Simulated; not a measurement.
Results of a calculation; reference values are marked as such.
Q: Species: the fermium ion Fm93+. Configuration: [He] 2s2 2p3. Code: a radial shooting solver on a logarithmic mesh with Libxc functionals. Model: scalar-relativistic Kohn-Sham, LDA (Slater exchange, VWN5 correlation), spin-polarised, spherical densities, finite nucleus; open shells are filled with parallel spins first (spin-orbit coupling, left out, can overturn this in heavy ions); Fermi nuclear charge, rms radius 5.89 fm (estimated from 0.836 A^(1/3) + 0.57 fm). Some entries of the table are withheld. Estimate them.

orbital  occ.  eigenvalue (eV)  <r> (bohr)  <1/r> (bohr^-1)
1s up       1        -154541.9     0.01199            143.8
1s down     1        -154456.2     0.01198            143.9
2s up       1        -38469.58         (1)              (2)
2s down     1        -38329.00         (3)              (4)
2p up       3        -33153.35     0.04658            27.65
2p down     0        -32998.13     0.04667            27.61

A: 
(1) 2s up <r> (bohr): 0.04922
(2) 2s up <1/r> (bohr^-1): 34.82
(3) 2s down <r> (bohr): 0.04928
(4) 2s down <1/r> (bohr^-1): 34.76

Run time: the run behind this needed 0.06 s on one thread (processor not recorded).
